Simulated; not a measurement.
All-electron atom: I7+ in [Ar] 3d10 4s1 4p6 4d10 5s1 (not the ground configuration). All-electron calculation, scalar-relativistic Kohn-Sham, r2SCAN, spin-polarised, spherical densities, finite nucleus; open shells are filled with parallel spins first (spin-orbit coupling, left out, can overturn this in heavy ions); meta-GGA in the generalised Kohn-Sham scheme; Fermi nuclear charge, rms radius 4.75 fm. Program: a radial shooting solver on a logarithmic mesh with Libxc functionals.

Normalised radial functions P(r) = r R(r), r in bohr:

r	4s up	4p down	4d up
0.001247	0.0787	0.0019	0.0000
0.001637	0.0989	0.0030	0.0000
0.002148	0.1234	0.0048	0.0000
0.00282	0.1525	0.0078	0.0001
0.003701	0.1860	0.0126	0.0001
0.004858	0.2229	0.0201	0.0003
0.006377	0.2607	0.0321	0.0006
0.008437	0.2955	0.0515	0.0012
0.01107	0.3173	0.0803	0.0026
0.01454	0.3152	0.1227	0.0054
0.01908	0.2742	0.1823	0.0112
0.02504	0.1788	0.2604	0.0225
0.03287	0.0209	0.3521	0.0439
0.04315	-0.1876	0.4402	0.0828
0.05664	-0.3983	0.4892	0.1486
0.07434	-0.5187	0.4453	0.2502
0.09758	-0.4362	0.2548	0.3877
0.1281	-0.0928	-0.0900	0.5381
0.1681	0.4093	-0.4919	0.6415
0.2207	0.7655	-0.7303	0.6043
0.2896	0.6248	-0.5639	0.3389
0.3802	-0.0789	0.0517	-0.1529
0.499	-0.9457	0.8264	-0.7242
0.6603	-1.3818	1.2932	-1.1268
0.8667	-1.1420	1.1765	-1.1436
1.138	-0.6062	0.7131	-0.8444
1.493	-0.2028	0.2838	-0.4533
1.96	-0.0398	0.0685	-0.1680
2.572	-0.0043	0.0089	-0.0397
3.377	-0.0002	0.0005	-0.0053
4.432	0.0000	0.0000	-0.0003

4s up: eigenvalue -286.31 eV, 3 radial nodes at r = 0.0339, 0.135, 0.371 bohr, <r> = 0.733 bohr, 90 % of the charge inside 1.05 bohr. 4p down: eigenvalue -229.08 eV, 2 radial nodes at r = 0.120, 0.373 bohr, <r> = 0.781 bohr, 90 % of the charge inside 1.14 bohr. 4d up: eigenvalue -149.90 eV, 1 radial node at r = 0.353 bohr, <r> = 0.877 bohr, 90 % of the charge inside 1.32 bohr.

Cost: the run behind this needed 0.13 s (wall time) on one thread (processor not recorded).
